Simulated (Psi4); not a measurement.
trans-dichloroethylene (C₂H₂Cl₂), singlet, at a GFN2-xTB geometry. Base run: HF/3-21G in Psi4.

The Psi4 input:
```
memory 2 GB

molecule {
0 1
  Cl    2.10328556    0.36099099    0.01830268
  C     0.55226406   -0.36482497   -0.00124048
  C    -0.55226406    0.36482497    0.00124048
  Cl   -2.10328556   -0.36099099   -0.01830268
  H     0.55829032   -1.44326218   -0.01538865
  H    -0.55829032    1.44326218    0.01538865
}

set basis 3-21g

energy('scf')
print_variables()
```

Each row names what was changed in the base input (with any setting that the change needs).

| change | E (Eh) | core-seconds (rough) |
|---|---|---|
| base | -991.01200 | 1 |
| functional = b3lyp5 | (withheld) | 3 |
| functional = wb97x | -992.87743 | 3 |
| functional = blyp | -992.85136 | 2 |
| functional = b2plyp | -992.45393 | 2 |
| functional = r2scan | (withheld) | 4 |
| functional = wb97x-v | -992.73937 | 30 |
| functional = m06-2x | (withheld) | 3 |
| functional = pbe0 | -992.51198 | 2 |
| functional = tpssh | -992.94246 | 4 |
| functional = bp86 | -992.98026 | 3 |
| functional = pbe0-dh | -992.42717 | 3 |
| functional = mn15 | (withheld) | 3 |

What belongs in the gaps?


- functional = b3lyp5, E (Eh): -992.75135
- functional = r2scan, E (Eh): -992.75106
- functional = m06-2x, E (Eh): -992.83569
- functional = mn15, E (Eh): -992.01647

Absolute energies of different levels of theory aren't comparable as measures of quality.
